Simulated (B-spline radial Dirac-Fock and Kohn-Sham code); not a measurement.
**Core-level shifts of neptunium with charge state**

Model: Dirac-Fock energy differences between relaxed states, corrected for Breit and QED terms. Program: an atomic code on a B-spline grid. Each ion is free and in its tabulated ground configuration. No correlation.

Reference: Np²³⁺, [Xe] 4f14 5d2, with L1 (2s) 23004.4 eV, L2 (2p1/2) 22173.0 eV, M1 (3s) 6309.6 eV, M3 (3p3/2) 5002.7 eV, M4 (3d3/2) 4414.6 eV. Shifts from it, in eV (a dash: the subshell is empty, belongs to an open shell averaged over j, or its hole state is left out as unreliable):

```
  ion           configuration  L1 (2s)  L2 (2p1/2)  M1 (3s)  M3 (3p3/2)  M4 (3d3/2)
Np²⁴⁺           [Xe] 4f14 5d1        ?           ?        ?           ?           ?
Np²⁵⁺               [Xe] 4f14    +82.0       +82.3    +78.9       +78.7       +79.2
Np²⁶⁺  [Kr] 4d10 4f14 5s2 5p5   +127.1      +127.6   +121.8      +121.4      +122.4
Np²⁷⁺  [Kr] 4d10 4f14 5s2 5p4   +172.8      +173.7   +165.3      +164.6      +166.1
Np²⁸⁺  [Kr] 4d10 4f14 5s2 5p3   +219.2      +219.8   +209.4      +208.4      +210.4
Np²⁹⁺  [Kr] 4d10 4f14 5s2 5p2   +266.2      +267.7   +254.0      +252.8      +255.3
Np³⁰⁺  [Kr] 4d10 4f14 5s2 5p1   +313.9      +315.7   +299.2      +297.7      +300.8
```

Task: Give the missing shifts for Np²⁴⁺.

Result: L1 (2s) +40.6, L2 (2p1/2) +40.7, M1 (3s) +39.1, M3 (3p3/2) +39.0, M4 (3d3/2) +39.2 (eV).

Values without a named source are computed, but for edge energies of neutral atoms, which are taken from tables.
